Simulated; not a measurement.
Co II, configuration [Ar] 3d8.

Method: non-relativistic Kohn-Sham, SCAN, spin-unpolarised, spherical densities, point nucleus; meta-GGA in the generalised Kohn-Sham scheme; computed with a radial shooting solver on a logarithmic mesh with Libxc functionals.

Energy parts (eV):
| part | energy |
|---|---|
| total | -37619.449 |
| kinetic | 37590.913 |
| electron-nucleus | -89563.411 |
| Hartree | 15965.366 |
| exchange-correlation | -1612.318 |

Orbitals (lengths in bohr, moments of r in powers of bohr; r(max) is where P^2 peaks):
| orbital | occ. | eigenvalue (eV) | <r^2> | r(max) | <r> |
|---|---|---|---|---|---|
| 1s | 2 | -7544.172 | 0.004345 | 0.03751 | 0.05692 |
| 2s | 2 | -895.0856 | 0.07863 | 0.2157 | 0.2582 |
| 2p | 6 | -775.7540 | 0.06271 | 0.1733 | 0.2261 |
| 3s | 2 | -106.4814 | 0.7147 | 0.6779 | 0.7866 |
| 3p | 6 | -70.3141 | 0.8092 | 0.6849 | 0.8275 |
| 3d | 8 | -12.2502 | 1.735 | 0.6804 | 1.127 |

The highest occupied level is 3d at -12.250 eV. For comparison, the ionisation energy in NIST's Atomic Spectra Database is 17.084 eV (measured). In exact Kohn-Sham theory the highest level is minus the ionisation energy, but local and semilocal functionals leave it too shallow, through self-interaction and a potential that decays too fast; potentials with the right tail come closer. Virial ratio -V/T = 2.00076.

Beside tabulated values, note that spin-unpolarised runs miss the spin-polarisation part of the exchange energy of open shells.

Empty levels of this run are not shown, since the potential may be unsettled where no density lies.

The run behind this needed 0.11 s of wall time on one thread (processor not recorded).
